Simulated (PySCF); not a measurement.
Compound: C9H10O2.
Atom-mapped SMILES: `[CH3:1][O:2][c:3]1[cH:4][cH:5][c:6]([C:7]([CH3:8])=[O:9])[cH:10][cH:11]1`

Geometry (GFN2-xTB, Å), atoms numbered from 1 in this order:
```
atom  x, y, z in Å
C1     3.8532   -0.2410    0.1153
O2     2.7319   -1.0626   -0.1130
C3     1.4935   -0.5236   -0.0039
C4     0.4263   -1.3973   -0.2398
C5    -0.8753   -0.9600   -0.1576
C6    -1.1567    0.3706    0.1639
C7    -2.5247    0.9249    0.2711
C8    -3.6753   -0.0194    0.0152
O9    -2.7161    2.0891    0.5520
C10   -0.0860    1.2331    0.3978
C11    1.2225    0.8045    0.3188
H12    4.7219   -0.8821   -0.0266
H13    3.8952    0.5880   -0.5981
H14    3.8584    0.1553    1.1355
H15    0.6561   -2.4219   -0.4878
H16   -1.6720   -1.6622   -0.3460
H17   -3.6118   -0.4233   -0.9925
H18   -4.6116    0.5213    0.1274
H19   -3.6488   -0.8435    0.7243
H20   -0.3089    2.2602    0.6463
H21    2.0192    1.5068    0.5077
```

Definitions: NICS(0) = −σiso at the ring centroid; NICS(1) = −σiso and NICS(1)zz = −σzz at ±1 Å along the ring normal z. Level: GIAO PBE0/pcSseg-1 (PySCF, non-relativistic, gas phase) on the GFN2-xTB geometry, one conformer.

Ring bond lengths (Å), with Mayer bond orders in brackets: C3–C4 1.399 (1.37), C4–C5 1.376 (1.51), C5–C6 1.397 (1.33), C6–C10 1.395 (1.42), C10–C11 1.379 (1.45), C11–C3 1.393 (1.33).

Q: Give the NICS values of each ring in ppm.

A: 
```
               ring                                              type  NICS(0)  NICS(1), two faces  NICS(1)zz, two faces  rms pucker (Å)  centre to ring atoms, mean (Å)
C3–C4–C5–C6–C10–C11  6-membered carbocycle; formal bonds all aromatic     -8.8       -10.8 / -10.8         -25.2 / -25.2            0.00                            1.39
```

Q: What can be read from them?

A: 
- C3–C4–C5–C6–C10–C11: mean NICS(1)zz -25.2 ppm, shielded. For a flat ring without four-coordinate atoms the NICS criterion counts such a value as aromatic.

Q: How equal are the bonds by HOMA? HOMA = 1 − mean of α(R − Ropt)² over the ring bonds, with Krygowski's 1993 parameters (CC: Ropt 1.388 Å, α 257.7 Å⁻²).

A: 
- C3–C4–C5–C6–C10–C11: HOMA 0.98 = 1 − EN − GEO, with mean bond length 1.390 Å, EN = α(Ropt − mean)² = 0.001 and GEO = α × variance = 0.021. The geometric and the magnetic index point the same way.

Q: At the first NICS(1) probe listed for ring C3–C4–C5–C6–C10–C11, 1 Å off the ring, what do the in-plane components average?

A: The isotropic value is a third of the trace: (3 × -10.8 − (-25.2))/2 = -3.6 ppm.

Q: List the ring angles and the Hirshfeld charges of the ring atoms.

A: 
- C3–C4–C5–C6–C10–C11: C3 119.1° (+0.086 e), C4 120.9° (-0.069 e), C5 120.5° (-0.040 e), C6 118.2° (-0.035 e), C10 121.8° (-0.034 e), C11 119.6° (-0.074 e); sum 720.0° against 720° for a flat convex ring.

Q: What are the shieldings of the ring atoms and their hydrogens in the same run (means over atoms taken as equivalent)?

A: 
| atoms | environment | σ isotropic (ppm) | principal values of the symmetric part, first atom (ppm) |
| --- | --- | --- | --- |
| C3 | aromatic carbon bearing oxygen | 16.4 | -67.8, 3.8, 113.2 |
| C4 (×2) | aromatic CH carbon | 69.4 | -22.8, 52.4, 163.5 |
| C5 (×2) | aromatic CH carbon | 49.8 | -49.2, 29.4, 172.3 |
| C6 | substituted aromatic carbon | 53.8 | -29.8, 26.8, 164.4 |
| H15 (×2) | aromatic hydrogen | 24.66 | 20.4, 24.6, 28.5 |
| H16 (×2) | aromatic hydrogen | 23.37 | 19.8, 22.8, 28.6 |

Cost: the PBE0/pcSseg-1 NMR shielding run behind this (21 atoms in its input) needed 49 s of wall time on one thread (processor not recorded).
